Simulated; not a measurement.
Program: an electronic-structure code. Geometries: PBE0-D4/def2-TZVP. ΔE: electronic, gas phase. CBS: MP2 limit from def2 TZ/QZ plus the TZ coupled-cluster correction, frozen cores. DFT in def2-TZVPP. B3LYP here is the variant with VWN-RPA as its local correlation; programs differ in this. Scalar relativity is left out up to krypton. One conformer a species, not always the lowest.

Consider the substitution at a C–Si bond: `C[Si]1(Cl)CC1` + `[NH2][Zn][OH]` → `C[O][Zn][NH2]` + `Cl[SiH]1CC1`.

`C[Si]1(Cl)CC1`:

Cartesian coordinates in Å:
```
C 0.533 -0.792 1.622
Si 0.548 0.225 0.076
Cl 2.316 1.247 -0.132
C -0.949 0.972 -0.658
C -0.342 -0.241 -1.450
H 0.656 -0.161 2.504
H 1.339 -1.529 1.610
H -0.421 -1.319 1.699
H -1.924 0.805 -0.209
H -0.886 1.932 -1.160
H -0.950 -1.141 -1.479
H 0.079 0.002 -2.421
```

`[NH2][Zn][OH]`:

```xyz
6

N    -0.595   -0.351    1.264
Zn    0.338   -0.029   -0.253
O     1.431    0.152   -1.635
H    -1.439   -0.896    1.160
H    -0.818    0.458    1.828
H     1.083    0.666   -2.365
```

`C[O][Zn][NH2]`:

Cartesian coordinates in Å:
```
C 0.867 -0.566 1.644
O 0.881 0.445 0.678
Zn -0.167 0.546 -0.743
N -1.110 0.875 -2.252
H -0.095 -0.640 2.172
H 1.633 -0.346 2.396
H 1.093 -1.558 1.228
H -2.098 1.047 -2.128
H -1.005 0.198 -2.995
```

`Cl[SiH]1CC1`:

Z-matrix (Å, degrees):
```
Si
C 1 1.829
C 1 1.829 2 50.6
Cl 1 2.043 2 119.5 3 -105.5
H 1 1.473 2 122.3 3 107.4
H 2 1.086 1 120.1 3 -107.0
H 2 1.085 1 119.3 3 106.3
H 3 1.085 1 119.4 2 -106.3
H 3 1.086 1 120.1 2 107.0
```

Problem. Is it downhill or uphill in electronic energy at CCSD(T)/CBS, and by how much? (An estimate is asked.)

Solution. The calculation gave: Uphill: ΔE = +28.5 kcal/mol.

Problem. What do these levels give: r2SCAN-D4, B3LYP-D4, ωB97X-V, ωB97M-V, B2PLYP, PBE, r2SCAN, PBE0, B3LYP, HF/def2-TZVPP, MP2/def2-QZVPP, MP2/CBS(def2)? (Estimate.)

Solution. Computed: r2SCAN-D4 27.7, B3LYP-D4 26.3, ωB97X-V 26.6, ωB97M-V 28.0, B2PLYP 26.7, PBE 26.4, r2SCAN 27.5, PBE0 27.0, B3LYP 25.2, HF/def2-TZVPP 23.5, MP2/def2-QZVPP 30.4, MP2/CBS(def2) 30.8 kcal/mol.

Largest T1 diagnostic among the species: 0.017.

The D4 term adds +1.1 kcal/mol with B3LYP and +0.7 kcal/mol with PBE0; it sums over pairs of atoms, weighted by their polarisabilities, and B3LYP, whose exchange is more repulsive, gets the larger term. In def2-TZVPP, CCSD(T) changes the Hartree–Fock value by +4.1 kcal/mol (the triples alone add +0.4 kcal/mol) and MP2 changes it by +6.3 kcal/mol.

Wall-clock times of runs on species here (6 to 12 atoms): PBE0-D4/def2-TZVPP single point (4 runs), 0.9 to 4.1 s each; r2SCAN-D4/def2-TZVPP single point (4 runs), 1.2 to 7 s each; wB97X-V/def2-TZVPP single point (4 runs), 2.1 to 11 s each; wB97M-V/def2-TZVPP single point (4 runs), 3.1 to 16 s each; MP2/def2-QZVPP single point (2 runs), 21 to 24 s each; CCSD(T)/def2-TZVPP single point (2 runs), 88 s to 2.6 min each. They ran on 2 to 4 threads of various AMD EPYC and Arm Neoverse processors (where recorded). Some hosts were shared, so the times are rough. The program was a development build.
